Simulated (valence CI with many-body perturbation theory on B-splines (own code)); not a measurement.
# Sensitivity of CI+MBPT for Pa LIII

Computed by relativistic CI+MBPT: three valence electrons over a frozen Dirac-Fock core [Kr], radial functions for each j: 6 s, 6 p, 5 d, 5 f, 1 g, with the one-electron correlation potential Σ1, the two-electron term Σ2, the three-electron term Σ3, Breit, model QED; selected CI, second order for the rest, scaled by the run's own slope (own B-spline code, finite nucleus).

No measured spectrum was set against this ion. As an estimate, large intervals hold to a few tenths of a per cent, small ones and those within an open d or f shell to about a per cent. The list stops below the first excitations out of the core. Only levels of the ground parity were solved; by the run's estimate the other parity begins above the list, which can be wrong where configurations are misplaced.

The reference run has the lowest level (4d3/2^3) J=3/2 and an ionisation energy of 3042.15 eV. Its largest variational space holds 2400 state functions.

Levels are named by their leading jj configuration (3d3/2^4 stands for four electrons in 3d with j = 3/2), which in mixed levels can hold well under half, so a name can repeat and another be missing. Letters in brackets count levels of one name in rising energy.

Changed runs:
A. box radius (bohr) 2.8175 → 4.17
B. cutoff of virtual states (hartree) 16562 → 168000
C. hole-hole ladder in Σ2 on → off; Breit term on → off; QED terms on → off
D. scale of Σ1 1 → 0 (bad on purpose)

Excitation energies of the reference run in cm⁻¹, and shifts in cm⁻¹:

```tsv
Level	Reference	A	B	C	D
(4d3/2^2 4d5/2) J=5/2 [a]	411499	0	+0.9	+4474	-1304
(4d3/2^2 4d5/2) J=3/2	434810	-0.1	+0.9	+5088	-1299
(4d3/2^2 4d5/2) J=9/2	456466	-0.1	+0.9	+5414	-1313
(4d3/2^2 4d5/2) J=7/2	457288	-0.1	+0.9	+5930	-1319
(4d3/2^2 4d5/2) J=1/2	458543	-0.2	+0.9	+6527	-1302
(4d3/2^2 4d5/2) J=5/2 [b]	558290	-0.1	+1.0	+9013	-1327
(4d3/2 4d5/2^2) J=7/2 [a]	860381	+0.1	+1.9	+10942	-2597
(4d3/2 4d5/2^2) J=9/2	883086	0	+1.9	+11615	-2612
(4d3/2 4d5/2^2) J=3/2 [a]	900433	0	+1.9	+12947	-2603
(4d3/2 4d5/2^2) J=1/2	913578	-0.1	+1.9	+13632	-2605
(4d3/2 4d5/2^2) J=5/2 [a]	915338	-0.1	+1.9	+12366	-2593
(4d3/2 4d5/2^2) J=11/2	923431	-0.1	+1.9	+11989	-2618
Ionisation energy (eV)	3042.15	-0.00082	+0.00021	+2.00	-3.10
```

Time and hardware: 5 timed runs behind this took 28 to 36 s of wall time each (median 29 s), on one thread of Arm Neoverse V2. The hosts were shared with other jobs.
